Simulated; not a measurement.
Worked example: CH5GaO + Si2H6O2 → CH5GaO2 + SiH2(OH)(SiH3)

Species: CH5GaO `C[O][GaH2]`, singlet; Si2H6O2 `O[SiH2][SiH2]O`, singlet; CH5GaO2 `C[O][GaH][OH]`, singlet; SiH2(OH)(SiH3) (disilanol), singlet. The partners trade H for OH: Ga–H and Si–OH bonds give way to Ga–OH and Si–H.

Shapes, held fixed at every level: PBE0-D4/def2-TZVP. Flexible molecules stand in one conformer, not always the lowest. Programs: an electronic-structure code. Electronic energies: no zero-point or thermal term.

At CCSD(T)/def2-TZVPP; 1 Eh = 2625.50 kJ/mol:

```
       species   energy (Eh)
        CH5GaO  -2039.631387
       Si2H6O2   -732.058737
       CH5GaO2  -2114.813751
SiH2(OH)(SiH3)   -656.874902
```

Problem. Work out ΔE of the reaction at this level.

Solution. 
1. Products less reactants: (-2114.813751) + (-656.874902) − [(-2039.631387) + (-732.058737)] = 0.001471 Eh = +3.9 kJ/mol.

Other levels give +5.6 (CCSD/def2-TZVPP) to +15.5 kJ/mol (HF/def2-TZVPP). No measured value is set beside it here. Relativity is left out for Ga. Outer-core shells of Ga are correlated, in sets that cover them unevenly. That is about zero within the method's error.

Timing: 23 timed runs behind this (inputs of 8 to 10 atoms) took 2.2 s to 2.7 min of wall time each (median 7.5 s), on 2 threads of AMD EPYC 7R13 (where recorded), plus one NVIDIA H100 GPU for 3 of the runs. Some hosts and some GPUs were shared with other jobs. The program was a development build.
